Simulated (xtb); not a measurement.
Si(H)(Cl)2(OMe) (CH₄Cl₂OSi), SMILES CO[SiH](Cl)Cl. All values are semi-empirical tight-binding results from xtb (GFN2-xTB unless named), good for trends rather than for accurate numbers. The structure is a stationary point at GFN2-xTB. Other conformers were not sampled.

Optimised geometry:

Bonded distances (Å): Si1–Cl2 2.018, Si1–Cl3 1.991, Si1–O4 1.613, Si1–H6 1.454, O4–C5 1.402, C5–H7 1.090, C5–H8 1.091, C5–H9 1.091. Bond angles (°): Cl2–Si1–Cl3 112.3, Cl2–Si1–O4 110.1, Cl2–Si1–H6 107.9, Cl3–Si1–O4 102.8, Cl3–Si1–H6 111.3, O4–Si1–H6 112.5, Si1–O4–C5 131.1, O4–C5–H7 107.6, O4–C5–H8 110.1, O4–C5–H9 110.8, H7–C5–H8 109.5, H7–C5–H9 109.6, H8–C5–H9 109.1.
Charge 0, spin multiplicity 1.

The orbital gap is 6.92 eV, the dipole moment is 2.98 D and the zero-point energy is 33.1 kcal/mol. The G − E(el) at 298.15 K (modified RRHO) comes out as 12.3 kcal/mol, the static polarisability (D4 model) is 74.9 bohr³ and the solvation energy, GFN2-xTB/ALPB(water) is -1.3 kcal/mol. The solvation energy, GFN2-xTB/ALPB(toluene) is -3.9 kcal/mol.

Task: Give the atomic charges and the Wiberg bond orders between heavy atoms. (The exact figures need the calculation; the answer reports its results.)

Result: charges (e) Si1 0.57, Cl2 -0.22, Cl3 -0.19, O4 -0.33, C5 0.03, H6 -0.03, H7 0.07, H8 0.05, H9 0.05. Bond orders Si1–Cl2 1.09, Si1–Cl3 1.13, Si1–O4 1.20, O4–C5 0.98.
